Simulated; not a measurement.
The numbers below are computed, except where a source is named.
Bk77.125+, 19.875 electrons, occupied as [Ne] 3s2 3p(up 3, down 2.875) 3d2 (fractional occupations, a model configuration). Level of theory: scalar-relativistic Kohn-Sham, LDA (Slater exchange, Perdew-Wang correlation), spin-polarised, spherical densities, finite nucleus; open shells are filled with parallel spins first (spin-orbit coupling, left out, can overturn this in heavy ions); Fermi nuclear charge, rms radius 5.82 fm (estimated from 0.836 A^(1/3) + 0.57 fm) (a radial shooting solver on a logarithmic mesh with Libxc functionals).

Normalised radial functions P(r) = r R(r), r in bohr:

r	3s down	3d down
0.001217	0.7803	0.0003
0.001351	0.8260	0.0003
0.001511	0.8761	0.0005
0.001676	0.9231	0.0006
0.001875	0.9737	0.0008
0.002081	1.0200	0.0010
0.002309	1.0648	0.0014
0.002582	1.1105	0.0018
0.002865	1.1494	0.0024
0.003179	1.1836	0.0031
0.003556	1.2135	0.0042
0.003946	1.2332	0.0055
0.004413	1.2434	0.0074
0.004897	1.2405	0.0097
0.005434	1.2234	0.0127
0.006078	1.1862	0.0170
0.006744	1.1317	0.0222
0.007543	1.0485	0.0295
0.00837	0.9460	0.0384
0.009287	0.8172	0.0499
0.01039	0.6472	0.0661
0.01153	0.4597	0.0854
0.01279	0.2442	0.1101
0.01431	-0.0169	0.1441
0.01587	-0.2821	0.1843
0.01775	-0.5848	0.2390
0.0197	-0.8720	0.3025
0.02186	-1.1531	0.3807
0.02445	-1.4318	0.4841
0.02713	-1.6497	0.6006
0.0301	-1.8083	0.7390
0.03367	-1.8897	0.9145
0.03736	-1.8619	1.1029
0.04179	-1.7019	1.3324
0.04637	-1.4225	1.5675
0.05145	-1.0164	1.8185
0.05755	-0.4499	2.0972
0.06386	0.1699	2.3518
0.07142	0.8937	2.6043
0.07925	1.5653	2.8008
0.08794	2.1785	2.9423
0.09836	2.7092	3.0137
0.1091	3.0311	2.9907
0.1211	3.1579	2.8746
0.1355	3.0702	2.6474
0.1503	2.8031	2.3543
0.1681	2.3684	1.9756
0.1865	1.8923	1.5958
0.207	1.4106	1.2210
0.2315	0.9459	0.8553
0.2569	0.6002	0.5731
0.285	0.3487	0.3563
0.3188	0.1744	0.1946
0.3538	0.0820	0.1007
0.3957	0.0319	0.0442
0.4391	0.0116	0.0182

3s down: eigenvalue -12254.2 eV, 2 radial nodes at r = 0.0142, 0.0621 bohr, <r> = 0.130 bohr, 90 % of the charge inside 0.191 bohr. 3d down (empty): eigenvalue -10046.3 eV, 0 radial nodes, <r> = 0.120 bohr, 90 % of the charge inside 0.182 bohr.

Cost: the calculation behind this took 0.12 s of wall time on one thread (processor not recorded).
